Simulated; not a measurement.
Input:

```yaml
crystal:
  lattice:
    - [7.53, 0.0, 0.0]
    - [-3.765, 6.521171, 0.0]
    - [0.0, 0.0, 13.0]
  atoms:
    - { symbol: B, position: [0.0, 0.0, 0.0769231] }
    - { symbol: "N", position: [0.2222222, 0.1111111, 0.0769231] }
    - { symbol: B, position: [0.0, 0.3333333, 0.0769231] }
    - { symbol: "N", position: [0.2222222, 0.4444444, 0.0769231] }
    - { symbol: B, position: [0.0, 0.6666667, 0.0769231] }
    - { symbol: "N", position: [0.2222222, 0.7777778, 0.0769231] }
    - { symbol: B, position: [0.3333333, 0.0, 0.0769231] }
    - { symbol: "N", position: [0.5555556, 0.1111111, 0.0769231] }
    - { symbol: B, position: [0.3333333, 0.3333333, 0.0769231] }
    - { symbol: "N", position: [0.5555556, 0.4444444, 0.0769231] }
    - { symbol: B, position: [0.3333333, 0.6666667, 0.0769231] }
    - { symbol: "N", position: [0.5555556, 0.7777778, 0.0769231] }
    - { symbol: B, position: [0.6666667, 0.0, 0.0769231] }
    - { symbol: "N", position: [0.8888889, 0.1111111, 0.0769231] }
    - { symbol: B, position: [0.6666667, 0.3333333, 0.0769231] }
    - { symbol: "N", position: [0.8888889, 0.4444444, 0.0769231] }
    - { symbol: B, position: [0.6666667, 0.6666667, 0.0769231] }
    - { symbol: "N", position: [0.8888889, 0.7777778, 0.0769231] }
    - { symbol: C, position: [0.8825816, 0.0990168, 0.1915385] }
    - { symbol: O, position: [0.8825816, 0.0990168, 0.2807692] }
basis:
  ecutwfc: 420.0
kpoints:
  mp_grid: { grid: [2, 2, 1] }
hamiltonian:
  xc: lda
scf:
  occupations: { method: gaussian, width: 0.05 }
  lower_state_search: "off"
relax:
  f_tol: 0.03
  max_steps: 60
  adjacent_minimum: "off"
```

Launched with:

```bash
$ dft run input.yaml --threads 1 --pin off --max-ram 3072MiB --backend cpu --events-out ev --progress --plain --runs-dir out
```

Hardware: 1 thread of Intel(R) Xeon(R) Platinum 8488C (Sapphire Rapids) (shared host).

Q: Roughly how long does this run take, and how much memory?

A: 2.4 min, with a peak of 0.75 GiB, for 28 ionic steps.
